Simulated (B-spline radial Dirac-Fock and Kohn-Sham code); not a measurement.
## X-ray lines that fill the 3p3/2 vacancy in Th⁺

System: the Th⁺ ion, 1s2 2s2 2p6 3s2 3p6 3d10 4s2 4p6 4d10 4f14 5s2 5p6 5d10 6s2 6p6 6d1 7s2.

Input of the calculation (task.json; shells as n, l, electrons):

```json
{"items": [{
  "Z": 90,
  "q": 1,
  "cfg": [[1, 0, 2], [2, 0, 2], [2, 1, 6], [3, 0, 2], [3, 1, 6], [3, 2, 10], [4, 0, 2], [4, 1, 6], [4, 2, 10], [4, 3, 14], [5, 0, 2], [5, 1, 6], [5, 2, 10], [6, 0, 2], [6, 1, 6], [6, 2, 1], [7, 0, 2]],
  "A": 232,
  "rrms": 5.7848,
  "do": ["binding", "quiet", "decay"],
  "holes": ["K", "L1", "L2", "L3", "M1", "M2", "M3", "M4", "M5", "N1", "N2", "N3", "N4", "N5", "N6", "N7"]
}]}
```

Command: `python xray_run.py task.json out`

Level of theory: independent-particle radiative and Coulomb Auger rates from relativistic LDA hole-state orbitals, with Dirac-Fock energies; a B-spline atomic structure program.

```
 line  multipole  energy (eV)  rate (s⁻¹)  share (%)
M3-M4         E1        560.6    2.35e+11      0.126
M3-M5         E1        719.3    4.74e+12       2.55
M3-N1         E1       2717.4    2.80e+13       15.1
M3-N2         E2       2876.1    9.22e+10     0.0496
M3-N3         E2       3080.0    7.75e+10     0.0417
M3-N4         E1       3334.8    1.37e+13       7.36
M3-N5         E1       3372.4    1.03e+14       55.6
M3-N6         E2       3708.9    2.35e+11      0.127
M3-N7         E2       3718.1    1.39e+12      0.751
M3-O1         E1       3755.3    6.99e+12       3.77
M3-O4         E1       3959.4    2.85e+12       1.54
M3-O5         E1       3966.3    2.20e+13       11.9
M3-P1         E1       4008.9    1.50e+12      0.808
M3-P4         E1       4058.2    3.47e+10     0.0187
M3-P5         E1       4058.6    2.65e+11      0.143
M3-Q1         E1       4059.4    2.79e+11      0.150
```

The listed lines hold 100.0 % of the radiative rate. The radiative width is 0.122 eV in the length form and 0.121 eV in the velocity form; the two differ because the transition energies are not eigenvalue differences of the potential that gave the orbitals.
